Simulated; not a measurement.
Calculated with an electronic-structure code (gas phase, PBE0-D4/def2-TZVP geometries, no zero-point term in ΔE). CCSD(T)/CBS is the MP2 limit (def2-TZVPP, def2-QZVPP) plus CCSD(T) − MP2 in def2-TZVPP, frozen cores. This one scheme is used for every species. DFT in def2-TZVPP. For Ga outer-core shells are correlated without core-valence functions, which leaves a few kJ/mol of doubt a bond. Scalar relativity is left out up to krypton. One conformer a species, not always the lowest.

`C[O][GaH][OH]` + `C#CCOC` → `CO[CH2][GaH][OH]` + `C#COC`  (formal exchange of groups at a Ga–O bond)

CCSD(T)/CBS gives +143.5 kJ/mol.

(1) Another level gave +134.8 kJ/mol. Which?
A. PBE/def2-TZVPP
B. MP2/def2-TZVPP
C. B2PLYP/def2-TZVPP
D. ωB97M-V/def2-TZVPP

Largest T1 diagnostic among the species: 0.015.

Answers

(1) D. ωB97M-V 134.8, B2PLYP 141.9, PBE 121.5, MP2/def2-TZVPP 150.6 kJ/mol.

From PBE to PBE0 (25 % exact exchange), in def2-TZVPP and without D4, ΔE moves by +6.4 kJ/mol.

CCSD(T)/CBS has its own doubt, a few kJ/mol and more with outer-core shells, so smaller differences from it don't rank the levels.

Wall times of runs on species here: PBE0-D4/def2-TZVP vibrational analysis (2 runs), 1.9 to 2.4 min each. They ran on 2 to 4 threads of AMD EPYC 7R13 or Arm Neoverse V1, plus one NVIDIA H100 GPU for one of the runs. Shared hosts and GPUs; development build.
